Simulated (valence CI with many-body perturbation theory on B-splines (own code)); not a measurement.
E1 transitions of Db72+

Method: configuration interaction combined with many-body perturbation theory (CI+MBPT): five valence electrons over a frozen Dirac-Fock core [Ar] 3d10, a basis of 11 s, 11 p, 10 d, 8 f, 5 g, 2 h functions for each j, with the one-electron correlation potential Σ1 (screened to all orders), the two-electron term Σ2, the three-electron term Σ3, Breit, model QED; selected single and double excitations, second order for the rest, scaled by the run's own slope (own B-spline code, finite nucleus).

No measured spectrum was set against this ion. As an estimate, large intervals hold to a few tenths of a per cent, small ones and those within an open d or f shell to about a per cent. Among the levels kept, up to 2200 cm⁻¹ of a level comes from second order outside the variational space, and about a tenth of that is noise between levels of different J, which matters for small intervals.

Lines 201 to 250 of 576 in falling wavelength, among levels below 14718 × 10³ cm⁻¹, chosen from the strongest by gf and those to the six lowest levels. Wavelengths and rates use the calculated energies. Electric multipoles are in the length gauge, E1 and E2 with the static RPA response of the core. Weak lines are less certain than strong ones. Lines between different terms over intervals too small for the method are left out, as are lines whose strength nearly cancels. Where a level lies close to another of its J and parity, the split of strength between their lines is uncertain. The highest levels of a list are the least certain.

Levels are named by their leading jj configuration (3d3/2^4 stands for four electrons in 3d with j = 3/2), which in mixed levels can hold well under half, so a name can repeat and another be missing. Letters in brackets count levels of one name in rising energy.

| λ vac (nm) | Upper | Lower | A (s⁻¹) | S (a.u.) with core polarisation | S without |
| --- | --- | --- | --- | --- | --- |
| 3.115 | (4s^2 4p1/2 4d5/2^2) J=7/2 | (4s^2 4p1/2 4p3/2 4d5/2) J=5/2 [b] | 2.85e+12 | 3.40e-01 | 3.53e-01 |
| 3.112 | (4s^2 4p1/2 4d5/2 4f7/2) J=11/2 [a] | (4s^2 4p1/2 4p3/2 4f7/2) J=9/2 [a] | 1.45e+12 | 2.58e-01 | 2.69e-01 |
| 3.111 | (4s^2 4p1/2 4d5/2 4f7/2) J=7/2 [a] | (4s^2 4p1/2 4p3/2 4f7/2) J=7/2 [a] | 6.19e+11 | 7.36e-02 | 7.65e-02 |
| 3.109 | (4s^2 4p1/2 4p3/2 4d5/2) J=5/2 [a] | (4s^2 4p1/2 4p3/2^2) J=5/2 | 7.17e+11 | 6.38e-02 | 6.63e-02 |
| 3.108 | (4s^2 4p1/2 4d5/2 4f5/2) J=7/2 [b] | (4s^2 4p1/2 4p3/2 4f5/2) J=5/2 [c] | 1.64e+12 | 1.94e-01 | 2.02e-01 |
| 3.105 | (4s 4p1/2^2 4d3/2 4d5/2) J=1/2 | (4s 4p1/2^2 4p3/2 4d3/2) J=1/2 [b] | 1.05e+12 | 3.12e-02 | 3.24e-02 |
| 3.105 | (4s^2 4p1/2 4d5/2 4f5/2) J=5/2 [b] | (4s^2 4p1/2 4p3/2 4f5/2) J=3/2 [b] | 1.11e+12 | 9.88e-02 | 1.03e-01 |
| 3.101 | (4s^2 4p1/2 4d5/2 4f5/2) J=11/2 | (4s^2 4p1/2 4p3/2 4f5/2) J=9/2 | 2.26e+12 | 4.00e-01 | 4.15e-01 |
| 3.101 | (4s 4p1/2^2 4d3/2 4d5/2) J=9/2 | (4s 4p1/2^2 4p3/2 4d3/2) J=7/2 | 2.25e+11 | 3.32e-02 | 3.45e-02 |
| 3.100 | (4s^2 4p1/2 4p3/2 4f5/2) J=5/2 [b] | (4s^2 4p1/2 4p3/2 4d3/2) J=5/2 [b] | 3.23e+11 | 2.85e-02 | 2.96e-02 |
| 3.098 | (4s 4p1/2^2 4d5/2^2) J=3/2 | (4s 4p1/2^2 4p3/2 4d5/2) J=1/2 | 8.35e+11 | 4.90e-02 | 5.09e-02 |
| 3.097 | (4s^2 4p1/2 4d5/2^2) J=5/2 | (4s^2 4p1/2 4p3/2 4d5/2) J=7/2 [b] | 3.90e+11 | 3.43e-02 | 3.57e-02 |
| 3.097 | (4s 4p1/2^2 4d3/2 4d5/2) J=3/2 [b] | (4s 4p1/2^2 4p3/2 4d3/2) J=3/2 [b] | 4.71e+11 | 2.76e-02 | 2.87e-02 |
| 3.094 | (4s 4p1/2^2 4d5/2^2) J=9/2 | (4s 4p1/2^2 4p3/2 4d5/2) J=7/2 [a] | 1.57e+12 | 2.29e-01 | 2.38e-01 |
| 3.090 | (4s^2 4p1/2 4d5/2 4f7/2) J=7/2 [a] | (4s^2 4p1/2 4p3/2 4f7/2) J=9/2 [a] | 1.04e+11 | 1.22e-02 | 1.26e-02 |
| 3.090 | (4s^2 4p1/2 4d5/2 4f7/2) J=9/2 [a] | (4s^2 4p1/2 4p3/2 4f7/2) J=7/2 [a] | 2.87e+11 | 4.18e-02 | 4.35e-02 |
| 3.085 | (4s^2 4p1/2 4d5/2^2) J=3/2 | (4s^2 4p1/2 4p3/2 4d5/2) J=5/2 [b] | 2.53e+11 | 1.46e-02 | 1.52e-02 |
| 3.082 | (4s^2 4p1/2 4d5/2 4f5/2) J=7/2 [a] | (4s^2 4p1/2 4p3/2 4f5/2) J=5/2 [b] | 1.06e+11 | 1.22e-02 | 1.27e-02 |
| 3.078 | (4s^2 4p1/2 4d5/2 4f7/2) J=5/2 [b] | (4s^2 4p1/2 4p3/2 4f7/2) J=3/2 | 1.79e+11 | 1.54e-02 | 1.61e-02 |
| 3.075 | (4s 4p1/2^2 4d3/2 4d5/2) J=7/2 [a] | (4s 4p1/2^2 4p3/2 4d3/2) J=5/2 [a] | 4.86e+11 | 5.58e-02 | 5.80e-02 |
| 3.074 | (4s^2 4p1/2 4d3/2 4d5/2) J=7/2 | (4s^2 4p1/2 4p3/2 4d3/2) J=5/2 [a] | 4.47e+11 | 5.13e-02 | 5.33e-02 |
| 3.073 | (4s^2 4p1/2 4p3/2 4d5/2) J=3/2 [a] | (4s^2 4p1/2 4p3/2^2) J=3/2 | 9.52e+11 | 5.45e-02 | 5.67e-02 |
| 3.070 | (4s 4p1/2^2 4d5/2^2) J=1/2 | (4s 4p1/2^2 4p3/2 4d5/2) J=3/2 [b] | 1.74e+12 | 4.96e-02 | 5.15e-02 |
| 3.069 | (4s^2 4p1/2 4d5/2 4f5/2) J=5/2 [a] | (4s^2 4p1/2 4p3/2 4f5/2) J=5/2 [b] | 1.75e+11 | 1.50e-02 | 1.56e-02 |
| 3.069 | (4s^2 4p1/2 4d5/2 4f7/2) J=9/2 [a] | (4s^2 4p1/2 4p3/2 4f7/2) J=9/2 [a] | 9.24e+10 | 1.32e-02 | 1.37e-02 |
| 3.068 | (4s^2 4p1/2 4d5/2 4f5/2) J=9/2 [a] | (4s^2 4p1/2 4p3/2 4f5/2) J=7/2 [b] | 1.27e+11 | 1.81e-02 | 1.88e-02 |
| 3.067 | (4s 4p1/2^2 4p3/2 4d5/2) J=5/2 [a] | (4s 4p1/2^2 4p3/2^2) J=5/2 | 1.02e+12 | 8.74e-02 | 9.08e-02 |
| 3.066 | (4s^2 4p1/2 4d3/2 4d5/2) J=5/2 | (4s^2 4p1/2 4p3/2 4d3/2) J=3/2 [a] | 3.72e+11 | 3.17e-02 | 3.30e-02 |
| 3.066 | (4s^2 4p1/2 4d5/2 4f7/2) J=7/2 [b] | (4s^2 4p1/2 4p3/2 4f7/2) J=5/2 [b] | 1.91e+11 | 2.17e-02 | 2.26e-02 |
| 3.063 | (4s^2 4p1/2 4d5/2 4f5/2) J=3/2 [b] | (4s^2 4p1/2 4p3/2 4f5/2) J=1/2 | 4.46e+11 | 2.53e-02 | 2.63e-02 |
| 3.060 | (4s^2 4p1/2 4d5/2 4f5/2) J=5/2 [a] | (4s^2 4p1/2 4p3/2 4f5/2) J=3/2 [a] | 5.22e+11 | 4.43e-02 | 4.61e-02 |
| 3.059 | (4s 4p1/2^2 4d3/2 4d5/2) J=5/2 [a] | (4s 4p1/2^2 4p3/2 4d3/2) J=3/2 [a] | 6.07e+11 | 5.14e-02 | 5.34e-02 |
| 3.059 | (4s^2 4p1/2 4d5/2 4f5/2) J=9/2 [a] | (4s^2 4p1/2 4p3/2 4f5/2) J=7/2 [a] | 1.55e+12 | 2.18e-01 | 2.27e-01 |
| 3.057 | (4s^2 4p1/2 4d3/2 4d5/2) J=3/2 [b] | (4s^2 4p1/2 4p3/2 4d3/2) J=1/2 [b] | 1.99e+11 | 1.12e-02 | 1.17e-02 |
| 3.054 | (4s 4p1/2^2 4d5/2^2) J=5/2 | (4s 4p1/2^2 4p3/2 4d5/2) J=3/2 [a] | 3.07e+11 | 2.59e-02 | 2.69e-02 |
| 3.053 | (4s 4p1/2^2 4d3/2 4d5/2) J=5/2 [a] | (4s 4p1/2^2 4p3/2 4d3/2) J=5/2 [a] | 3.31e+11 | 2.79e-02 | 2.89e-02 |
| 3.053 | (4s^2 4p1/2 4d3/2 4d5/2) J=5/2 | (4s^2 4p1/2 4p3/2 4d3/2) J=5/2 [a] | 7.49e+11 | 6.31e-02 | 6.56e-02 |
| 3.053 | (4s^2 4p1/2 4d5/2 4f5/2) J=7/2 [a] | (4s^2 4p1/2 4p3/2 4f5/2) J=7/2 [a] | 4.45e+11 | 4.99e-02 | 5.19e-02 |
| 3.052 | (4s^2 4p1/2 4d5/2 4f5/2) J=7/2 [a] | (4s^2 4p1/2 4p3/2 4f5/2) J=5/2 [a] | 1.15e+12 | 1.30e-01 | 1.35e-01 |
| 3.051 | (4s 4p1/2^2 4p3/2 4d5/2) J=1/2 | (4s 4p1/2^2 4p3/2^2) J=1/2 | 1.57e+12 | 4.41e-02 | 4.58e-02 |
| 3.049 | (4s^2 4p1/2 4p3/2 4d5/2) J=5/2 [a] | (4s^2 4p1/2 4p3/2^2) J=3/2 | 2.80e+11 | 2.35e-02 | 2.44e-02 |
| 3.049 | (4s^2 4p1/2 4d3/2 4d5/2) J=3/2 [b] | (4s^2 4p1/2 4p3/2 4d3/2) J=3/2 [b] | 7.77e+11 | 4.35e-02 | 4.52e-02 |
| 3.049 | (4s^2 4p1/2^2 4d5/2) J=5/2 | (4s^2 4p1/2^2 4p3/2) J=3/2 | 1.46e+12 | 1.22e-01 | 1.27e-01 |
| 3.047 | (4s^2 4p1/2 4d5/2 4f5/2) J=3/2 [b] | (4s^2 4p1/2 4p3/2 4f5/2) J=5/2 [c] | 4.34e+11 | 2.42e-02 | 2.52e-02 |
| 3.045 | (4s^2 4p1/2 4d5/2 4f7/2) J=5/2 [a] | (4s^2 4p1/2 4p3/2 4f7/2) J=7/2 [b] | 3.29e+11 | 2.75e-02 | 2.86e-02 |
| 3.044 | (4s 4p1/2^2 4d5/2^2) J=1/2 | (4s 4p1/2^2 4p3/2 4d5/2) J=1/2 | 8.83e+11 | 2.46e-02 | 2.55e-02 |
| 3.043 | (4s^2 4p1/2 4d5/2^2) J=1/2 | (4s^2 4p1/2 4p3/2 4d5/2) J=1/2 | 9.35e+11 | 2.60e-02 | 2.70e-02 |
| 3.040 | (4s^2 4p1/2 4d5/2 4f5/2) J=5/2 [a] | (4s^2 4p1/2 4p3/2 4f5/2) J=7/2 [a] | 2.90e+11 | 2.41e-02 | 2.51e-02 |
| 3.039 | (4s^2 4p1/2 4d5/2 4f5/2) J=5/2 [a] | (4s^2 4p1/2 4p3/2 4f5/2) J=5/2 [a] | 4.37e+11 | 3.64e-02 | 3.78e-02 |
| 3.036 | (4s^2 4p1/2 4d5/2 4f5/2) J=1/2 [b] | (4s^2 4p1/2 4p3/2 4f5/2) J=3/2 [b] | 1.03e+12 | 2.86e-02 | 2.97e-02 |

The calculation behind this took 5.2 min (wall time) on one thread of Intel Xeon Platinum 8488C (Sapphire Rapids). The host was shared, so the time is rough.
